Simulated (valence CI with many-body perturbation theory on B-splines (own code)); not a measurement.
# At⁴⁺: electric-dipole lines

Computed by configuration interaction combined with many-body perturbation theory (CI+MBPT): three valence electrons over a frozen Dirac-Fock core [Xe] 4f14 5d10, a basis of 11 s, 11 p, 10 d, 8 f, 5 g, 2 h functions for each j, with the one-electron correlation potential Σ1 (screened to all orders), the two-electron term Σ2, the three-electron term Σ3, Breit, model QED; selected single and double excitations, second order for the rest, scaled by the run's own slope (own B-spline code, finite nucleus).

No measured levels were compared; by estimate levels hold to about 250 cm⁻¹ or 0.2 % of their energy and the worst to 1 %, as in measured heavy ions of charge 2 to 7; those with d or f electrons hold less well. The list stops below the first excitations out of the core.

Lines 51 to 56 of 56 in falling wavelength, among levels below 30.009 eV, chosen from the strongest by gf and those to the six lowest levels. Wavelengths and rates use the calculated energies, so an error of 400 cm⁻¹ moves a line at 67.44 nm by 0.27 % and its rate by three times that or more. Electric multipoles are in the length gauge, E1 and E2 with the static RPA response of the core. Weak lines are less certain than strong ones. Lines between different terms over intervals too small for the method are left out, as are lines whose strength nearly cancels.

Names give the largest LS component (configuration and term), which can be under half, so a name can repeat, a term be missing and a line seem to break the LS rules; names also repeat where a configuration has a term twice.

```json
{"λ vac (nm)": "67.44", "Upper": "6s6p² ²P_1/2", "Lower": "6s²6p ²P°_1/2", "A (s⁻¹)": "9.93e+09", "S (a.u.) with core polarisation": "3.01e+00", "S without": "4.34e+00"}
{"λ vac (nm)": "66.19", "Upper": "6s6p² ²S_1/2", "Lower": "6s²6p ²P°_3/2", "A (s⁻¹)": "9.49e+09", "S (a.u.) with core polarisation": "2.72e+00", "S without": "3.70e+00"}
{"λ vac (nm)": "65.88", "Upper": "6s6p² ²P_3/2", "Lower": "6s²6p ²P°_3/2", "A (s⁻¹)": "1.37e+10", "S (a.u.) with core polarisation": "7.73e+00", "S without": "1.11e+01"}
{"λ vac (nm)": "60.06", "Upper": "6s²6d ²D_3/2", "Lower": "6s²6p ²P°_1/2", "A (s⁻¹)": "1.50e+10", "S (a.u.) with core polarisation": "6.40e+00", "S without": "8.41e+00"}
{"λ vac (nm)": "57.31", "Upper": "6s²7s ²S_1/2", "Lower": "6s²6p ²P°_1/2", "A (s⁻¹)": "3.01e+09", "S (a.u.) with core polarisation": "5.60e-01", "S without": "5.23e-01"}
{"λ vac (nm)": "53.38", "Upper": "6s6p² ²S_1/2", "Lower": "6s²6p ²P°_1/2", "A (s⁻¹)": "6.51e+06", "S (a.u.) with core polarisation": "9.78e-04", "S without": "4.68e-03"}
```

Run time: the run behind this took 92 s of wall time on one thread of Intel Xeon at 2.3 GHz. The host was shared with other jobs.
